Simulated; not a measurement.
# What each rung costs, and what it gives

Saddle point of C₂H₈AlCl, singlet (CH₄AlCl ([CH3][AlH][Cl]) + CH₄ → C₂H₆AlCl ([CH3][Al]([CH3])[Cl]) + H₂; bonds formed: Al1–C6, H2–H5; bonds broken: Al1–H2, H5–C6), PBE0-D4/def2-TZVP structure:

```xyz
12
angstrom
Al -0.3207 0.6427 0.1926
H 1.1693 1.1660 0.9202
C -0.2449 0.6180 -1.7409
Cl -1.9086 1.4596 1.3145
H 0.9560 0.1415 1.1157
C 0.2850 -1.1820 1.0669
H 0.7122 0.2245 -2.0913
H -1.0389 -0.0099 -2.1553
H -0.3695 1.6216 -2.1555
H 0.6807 -1.3548 2.0712
H 0.8358 -1.7971 0.3531
H -0.7565 -1.5302 1.1090
```

Barriers are electronic and count from the start structure reached by relaxing down the imaginary mode.

Computed with an electronic-structure code (basis: as named in each row); correlated methods freeze the cores. B3LYP uses VWN-RPA correlation. Extrapolation: Hartree–Fock as exp(−7.88 √X), correlation as X^−2.97.

Times are rough, for one single point on 4 threads of a shared host (Arm Neoverse V1).

The estimate by CCSD(T) at an estimated basis limit (MP2 extrapolated from triple and quadruple zeta, plus CCSD(T) − MP2 in triple zeta) is 155.2 kJ/mol.

```
      method       basis  time (s)  barrier (kJ/mol)  method less estimate
          HF      STO-3G   under 1             324.5                 169.3
      PBE-D4      STO-3G   under 1             190.6                  35.4
       SPW92    def2-SVP   under 1              98.3                 -56.9
    B3LYP-D4       6-31G   under 1             189.8                  34.6
      PBE-D4    def2-SVP   under 1             123.1                 -32.1
     PBE0-D4    def2-SVP   under 1             136.6                 -18.6
       SPW92  def2-TZVPP         1             100.4                 -54.8
      PBE-D4  def2-TZVPP         2             124.8                 -30.4
     BLYP-D4  def2-TZVPP         2             142.9                 -12.3
    B3LYP-D4  def2-TZVPP         3             151.1                  -4.1
    BHLYP-D4  def2-TZVPP         3             167.8                  12.6
     PBE0-D4  def2-TZVPP         3             136.9                 -18.3
CAM-B3LYP-D4  def2-TZVPP         3             155.3                   0.1
     CCSD(T)    def2-SVP         3             169.0                  13.8
   r2SCAN-D4  def2-TZVPP         4             129.5                 -25.7
  r2SCAN0-D4  def2-TZVPP         4             140.5                 -14.7
     wB97M-V    def2-SVP         5             151.2                  -4.0
  RPA on PBE  def2-TZVPP         5             159.5                   4.3
      B2PLYP  def2-TZVPP         6             156.0                   0.9
    PBE-QIDH  def2-TZVPP         6             148.7                  -6.5
     wB97X-V  def2-TZVPP         8             156.3                   1.1
     wB97M-V  def2-TZVPP         8             155.1                  -0.1
      B97M-V  def2-TZVPP         9             147.1                  -8.1
         MP2  def2-QZVPP        23             151.7                  -3.5
     CCSD(T)  def2-TZVPP       110             158.6                   3.4
```

All methods are single points on the PBE0-D4 structures.

The T1 diagnostic stays at or below 0.010.

Labels in which every atom is bracketed show which atoms are joined, not bond orders.
